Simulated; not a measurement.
`CC[SiH2]F` + NH₃ → `N[SiH2]F` + `CC` at 500 K and 1 bar (ligand exchange at the Si–C bond).

Computed with an electronic-structure code on PBE0-D4/def2-TZVP structures; ΔE is electronic, products minus reactants. CCSD(T)/CBS is the MP2 limit (def2-TZVPP, def2-QZVPP) plus CCSD(T) − MP2 in def2-TZVPP, frozen cores. This one scheme is used for every species. One conformer a species, not always the lowest.

```tsv
species	CCSD(T)/CBS energy (Eh)	H − E (kJ/mol)	S (J/(mol·K))
`CC[SiH2]F`	-469.26003	265.3	377.6
NH₃	-56.50880	108.2	211.8
`N[SiH2]F`	-446.07709	152.9	325.1
`CC`	-79.71954	220.5	259.9
```

H − E and S are ideal-gas, rigid-rotor, harmonic terms from PBE0-D4/def2-TZVP, for one conformer and one mirror image of each species. 1 Eh = 2625.50 kJ/mol, R = 8.31446 J/(mol·K).

Q: By hand: ΔE, ΔH, ΔS and ΔG.

A: ΔE = (-446.07709) + (-79.71954) − (-469.26003) − (-56.50880) = -0.02780 Eh = -73.0 kJ/mol. Δ(H − E) = 152.9 + 220.5 − 265.3 − 108.2 = -0.1, so ΔH = -73.1 kJ/mol. ΔS = 325.1 + 259.9 − 377.6 − 211.8 = -4.4 J/(mol·K). ΔG = -73.1 − 500 × (-4.4)/1000 = -70.9 kJ/mol.

Q: By hand: the equilibrium constant, and the temperature at which ΔG would vanish if ΔH and ΔS stayed fixed.

A: log₁₀ K = −ΔG/(RT ln 10) = 7.4. ΔG = 0 at ΔH/ΔS = 16614 K, far beyond where these terms or the molecules hold.

The number of gas molecules stays the same, so ΔS is small and ΔH decides. A doubt of 5 kJ/mol in ΔE shifts log₁₀ K by 0.5 here. Other conformers and mirror images would add mixing entropy, several J/(mol·K) or more a flexible species. These are equilibria of isolated gas molecules and say nothing of rates. Largest T1 diagnostic: 0.011 (customary marks: 0.02 for closed shells, 0.045 for open ones).

Wall-clock times of runs on species here (4 to 11 atoms): PBE0-D4/def2-TZVPP single point (4 runs), 0.46 to 3 s each on 2 threads; PBE0-D4/def2-TZVP relaxation (4 runs), 2.4 to 22 s each on 2 threads, plus one NVIDIA H100 GPU for one of the runs; MP2/def2-QZVPP single point, 8.5 s on 2 threads; CCSD(T)/def2-QZVPP single point (3 runs), 10 s to 4.8 min each on 2 threads, plus one NVIDIA H100 GPU for one of the runs. The processor was AMD EPYC 7R13 (where recorded). Some hosts and some GPUs were shared, and the program was a development build.
